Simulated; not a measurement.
## Molecular dynamics of CH$_{7}$AlClFSi

input.yaml

```yaml
crystal:
  periodic: [false, false, false]
  atoms:
    - { symbol: Al, position_ang: [-0.8861, -0.1314, 0.3755] }
    - { symbol: Si, position_ang: [1.8005, -0.1453, 0.7552] }
    - { symbol: C, position_ang: [-1.3892, -0.098, -1.5331] }
    - { symbol: F, position_ang: [-1.3915, -1.2521, 1.4725] }
    - { symbol: H, position_ang: [0.3452, 0.9602, 1.1644] }
    - { symbol: Cl, position_ang: [-0.8694, 2.1631, 1.5999] }
    - { symbol: H, position_ang: [2.7132, 0.6507, -0.0704] }
    - { symbol: H, position_ang: [2.5137, -0.4749, 1.9903] }
    - { symbol: H, position_ang: [1.6268, -1.424, 0.0221] }
    - { symbol: H, position_ang: [-2.1466, 0.6625, -1.7394] }
    - { symbol: H, position_ang: [-1.7896, -1.0555, -1.8777] }
    - { symbol: H, position_ang: [-0.527, 0.1446, -2.1593] }
magnetization:
  spin_polarized: true
basis:
  gaussian: { orbitals: STO-3G }
hamiltonian:
  xc: pbe
  dispersion: d4
md:
  timestep: 0.5
  n_steps: 150
  ensemble: nve
  temperature: 100.0
  initial_velocities: maxwell_boltzmann
  seed: 927106
```

Launched with:

```bash
$ dft run input.yaml --threads 1 --pin off --max-ram 2048MiB --backend cpu --events-out ev --progress --plain --runs-dir out
```

It starts from a rough guess of a transition structure, not a stationary point.

Output, in part (step lines, the closing report, with atoms numbered from 0):

```
md step     0: t =     0.00 fs  T =   100.0 K  F+E_penalty+E_count = -30488.64031799 eV  E_kin = 0.129260 eV  conserved = -30488.51105799 eV  (25 SCF iters)
md step     1: t =     0.50 fs  T =   112.0 K  F+E_penalty+E_count = -30488.65580562 eV  E_kin = 0.144819 eV  conserved = -30488.51098669 eV  (22 SCF iters)
md step     2: t =     1.00 fs  T =   129.3 K  F+E_penalty+E_count = -30488.67804684 eV  E_kin = 0.167105 eV  conserved = -30488.51094229 eV  (22 SCF iters)
md step     3: t =     1.50 fs  T =   152.2 K  F+E_penalty+E_count = -30488.70770924 eV  E_kin = 0.196744 eV  conserved = -30488.51096501 eV  (22 SCF iters)
md step     4: t =     2.00 fs  T =   180.6 K  F+E_penalty+E_count = -30488.74444671 eV  E_kin = 0.233382 eV  conserved = -30488.51106474 eV  (26 SCF iters)
md step     5: t =     2.50 fs  T =   213.1 K  F+E_penalty+E_count = -30488.78672846 eV  E_kin = 0.275504 eV  conserved = -30488.51122407 eV  (26 SCF iters)
md step     6: t =     3.00 fs  T =   248.1 K  F+E_penalty+E_count = -30488.83213430 eV  E_kin = 0.320727 eV  conserved = -30488.51140740 eV  (26 SCF iters)
md step     7: t =     3.50 fs  T =   283.4 K  F+E_penalty+E_count = -30488.87792149 eV  E_kin = 0.366335 eV  conserved = -30488.51158668 eV  (25 SCF iters)
[... lines left out ...]
Total energy: -30489.51717369 eV, -1120.4690895960 hartree
Atom 0 at    -1.501529     0.047655     0.541858 Å, force     1.334872     2.155050    -1.240829 eV/Å
Atom 1 at     2.541800    -0.346833     0.590180 Å, force     0.542774    -4.943480    -0.787201 eV/Å
Atom 2 at    -1.106997     0.044945    -1.543331 Å, force     0.313732    -0.500459     2.440909 eV/Å
Atom 3 at    -1.459747    -1.221044     1.607117 Å, force    -0.207967     0.659939    -0.600808 eV/Å
Atom 4 at     2.636055     0.974221     0.613702 Å, force    -0.191684     4.201057     0.141684 eV/Å
Atom 5 at    -1.183754     2.149987     1.562592 Å, force    -0.517718    -2.729939    -1.235018 eV/Å
Atom 6 at     3.646031    -0.792572    -0.289555 Å, force    -0.436625     0.083954     0.445326 eV/Å
Atom 7 at     2.777350    -0.907872     1.926910 Å, force    -0.280971     0.141382    -0.336052 eV/Å
Atom 8 at     1.320358    -0.901494    -0.048472 Å, force     0.340178     0.537753     0.601768 eV/Å
Atom 9 at    -1.755824     0.597868    -2.227893 Å, force    -0.469943     0.436868     0.202555 eV/Å
Atom 10 at    -1.005916    -0.966626    -1.965411 Å, force    -0.318289    -0.406704     0.275322 eV/Å
Atom 11 at    -0.084046     0.454921    -1.637710 Å, force    -0.108359     0.364579     0.092346 eV/Å
Dipole moment:    -0.215639    -0.702102    -0.325180 e Å
```

The steps, from the saved trajectory:

| time (fs) | T (K) | potential energy less start (eV) | conserved less start (meV/atom) |
| --- | --- | --- | --- |
| 0.0 | 100 | 0.000 | 0.00 |
| 2.5 | 213 | -0.146 | -0.01 |
| 5.0 | 371 | -0.352 | -0.10 |
| 7.5 | 323 | -0.290 | -0.13 |
| 10.0 | 311 | -0.272 | 0.06 |
| 12.5 | 670 | -0.739 | -0.21 |
| 15.0 | 653 | -0.715 | -0.04 |
| 17.5 | 671 | -0.738 | 0.06 |
| 20.0 | 1041 | -1.218 | -0.10 |
| 22.5 | 1182 | -1.404 | -0.38 |
| 25.0 | 1105 | -1.299 | 0.04 |
| 27.5 | 1416 | -1.705 | -0.34 |
| 30.0 | 1076 | -1.262 | 0.03 |
| 32.5 | 1066 | -1.250 | -0.03 |
| 35.0 | 1117 | -1.321 | -0.48 |
| 37.5 | 686 | -0.754 | 0.29 |
| 40.0 | 1010 | -1.181 | -0.37 |
| 42.5 | 842 | -0.958 | 0.07 |
| 45.0 | 1092 | -1.282 | -0.02 |
| 47.5 | 1499 | -1.813 | -0.45 |
| 50.0 | 1275 | -1.516 | 0.24 |
| 52.5 | 1617 | -1.967 | -0.45 |
| 55.0 | 1352 | -1.618 | -0.02 |
| 57.5 | 1206 | -1.430 | 0.05 |
| 60.0 | 1416 | -1.705 | -0.33 |
| 62.5 | 1091 | -1.279 | 0.14 |
| 65.0 | 1228 | -1.464 | -0.44 |
| 67.5 | 953 | -1.103 | -0.04 |
| 70.0 | 701 | -0.776 | 0.04 |
| 72.5 | 871 | -0.998 | -0.17 |
| 75.0 | 777 | -0.877 | -0.14 |

The run went to its last step. The conserved energy stayed within 0.49 meV per atom of its start (net change -0.14 meV per atom), so the integration is sound. The system heated up, since it started high on the potential surface and ran downhill. A run of 0.075 ps of so small a system gives no equilibrium averages. The orbitals stay closed-shell, which can raise the energy where a bond breaks towards radicals; this wasn't checked here. Limits of this set-up: minimal basis.

The step under study would form Al1–Cl6, Si2–H5 and break Al1–Si2, H5–Cl6. These pairs go: Al1–Cl6 2.60 → 2.36 Å, Si2–H5 1.87 → 1.32 Å, Al1–Si2 2.71 → 4.06 Å, H5–Cl6 1.76 → 4.11 Å. In the last frame they stand as after the step (other bonds may differ from the relaxed reactants and products). Also parted: Al1–H5 1.82 → 4.24 Å. It ends as CH3AlClF + H4Si. Pairs count as bonded within 1.25 times the sum of covalent radii (0.12 Å more for H–H).

Last frame:

```xyz
12
Properties=species:S:1:pos:R:3
Al -1.502 0.048 0.542
Si 2.542 -0.347 0.590
C -1.107 0.045 -1.543
F -1.460 -1.221 1.607
H 2.636 0.974 0.614
Cl -1.184 2.150 1.563
H 3.646 -0.793 -0.290
H 2.777 -0.908 1.927
H 1.320 -0.901 -0.049
H -1.756 0.598 -2.228
H -1.006 -0.967 -1.965
H -0.084 0.455 -1.638
```

The run took 5.1 min on 1 thread of Intel(R) Xeon(R) 6975P-C (Granite Rapids), on a shared host, peak memory 0.14 GiB.
